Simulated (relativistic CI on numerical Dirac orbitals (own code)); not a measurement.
**Mc2+: what numerical and physical settings do to a radial Dirac CI calculation**

Reference input:

```
atom Mc  Z=115  charge=2  electrons=113
nucleus A=290  rms_radius_fm=6.1036
hamiltonian dirac-coulomb  breit=on  qed=on  c_scale=1
orbitals kli  potential=per-configuration
slater_scale 1
correlation none
mixing on
grid step=0.0125 r_max=131.3
scf mixing=0.4 start=green max_iterations=150 tolerance=2e-08 node_fill=0.05
configurations
  [Rn] 5f14 6d10 7s2 7p
  [Rn] 5f14 6d10 7s2 7d
  [Rn] 5f14 6d10 7s 7p2
  [Rn] 5f14 6d10 7s2 8s
  [Rn] 5f14 6d10 7s2 7f
end
```

Computed lowest total energy -50796.10041 Ha, first excitation 60312.1 cm⁻¹, 67 SCF steps. Runs with settings changed; * marks those that are bad on purpose:

| Changed | Outcome | Lowest level | ΔE (Ha) | First excitation (cm⁻¹) | SCF steps | Message |
| --- | --- | --- | --- | --- | --- | --- |
| Breit term off | converged | 7s2 7p 2P°_1/2 | -88.8 | 61239.4 | 67 |  |
| start potential bare, end of the grid at 393.9 bohr | converged | 7s2 7p 2P°_1/2 | 3.61e-08 | 60312.1 | 108 |  |
| end of the grid at 393.9 bohr, node fill of the KLI weights 0 | converged | 7s2 7p 2P°_1/2 | 0.0354 | 59828.3 | 67 |  |
| Slater scale 0.5 | converged | 7s2 7p 2P°_1/2 | 0 | 60312.1 | 67 |  |
| end of the grid at 32.83 bohr * | not converged |  |  |  | 67 | orbital 7f5/2 not found |
| node fill of the KLI weights 50 * | converged | 7s2 7p 2P°_1/2 | 1.85 | 72367.1 | 70 |  |

With so few configurations and no correlation, terms lie too far apart (by 10 to 50 % near neutrality), their order can be wrong, and levels of other configurations are missing.
